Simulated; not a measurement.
The structure below was handed to an optimiser as a first guess. MoO3, start shape: T-shaped.

```xyz
4

Mo    -0.5198     0.0000     0.0000
O     -0.5198     0.0000     2.0792
O     -0.5198     0.0000    -2.0792
O      1.5594     0.0000     0.0000
```
Charge 0, spin multiplicity 1.

### Question
Does this structure survive relaxation with PBE-D3(BJ)/def2-TZVP with def2 ECPs, restricted, and what comes out?

### Answer
After 8 energy evaluations the energy has fallen by 732.2 kJ/mol and the intended bonds are there, in a shape that is pyramidal, angles summing to 327°. The end point (C3v): minimum.

Final distances Mo1–O2 1.717 Å, Mo1–O3 1.717 Å, Mo1–O4 1.717 Å; angles at Mo1 109, 109, 109°.

The run left the plane of its flat start without a push: numerical noise or an electronic solution of lower symmetry broke it. Bonds are judged by distance (1.2 times the sum of covalent radii, 1.32 for bridging hydrogen, 1.5 where pieces are held stiffly; atoms across a flat four-ring of two O, N, S or halogen bridges, and doubly bridged s-block atoms, are not joined).
